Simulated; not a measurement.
The promethium ion Pm11+, configuration [Kr] 4d10 5s2 5d2 (not the ground configuration). Method: scalar-relativistic Kohn-Sham, PBEsol, spin-polarised, spherical densities, point nucleus; open shells are filled with parallel spins first (spin-orbit coupling, left out, can overturn this in heavy ions); computed with a radial shooting solver on a logarithmic mesh with Libxc functionals.

Unscreened Slater integrals over Kohn-Sham orbitals (cm^-1). They are taken over the spin-up orbitals. Empty in this configuration: 5p.

F0(5d,5d): 134510
F2(5d,5d): 72194
F4(5d,5d): 49946
F0(5d,5s): 146140
G2(5d,5s): 67939
F0(5d,4d): 167890
F2(5d,4d): 49467
F4(5d,4d): 24442
G0(5d,4d): 12272
G2(5d,4d): 15340
G4(5d,4d): 13031
F0(5d,4p): 169460
F2(5d,4p): 46903
G1(5d,4p): 14223
G3(5d,4p): 12809
F0(5d,5p): 142100
F2(5d,5p): 75302
G1(5d,5p): 93162
G3(5d,5p): 59472
F0(5s,5s): 163470
F0(5s,4d): 196280
G2(5s,4d): 22879
F0(5s,4p): 198500
G1(5s,4p): 17609
F0(5s,5p): 157190
G1(5s,5p): 107580
F0(4d,4d): 302440
F2(4d,4d): 154750
F4(4d,4d): 104150
F0(4d,4p): 311610
F2(4d,4p): 160670
G1(4d,4p): 203770
G3(4d,4p): 128250
F0(4d,5p): 184920
F2(4d,5p): 61239
G1(4d,5p): 17768
G3(4d,5p): 17918
F0(4p,4p): 322080
F2(4p,4p): 169230
F0(4p,5p): 186880
F2(4p,5p): 58249
G0(4p,5p): 12269
G2(4p,5p): 16127
F0(5p,5p): 151820
F2(5p,5p): 82702

Derived for the open shells (J is the average intra-shell exchange parameter used in DFT+U). 5d: Racah B = F2/49 - 5 F4/441 = 907.1 cm^-1, C = 35 F4/441 = 3964 cm^-1, C/B = 4.37, F4/F2 = 0.692, J = (F2 + F4)/14 = 8724 cm^-1.

Run time: the calculation behind this took 0.24 s on one thread (processor not recorded).
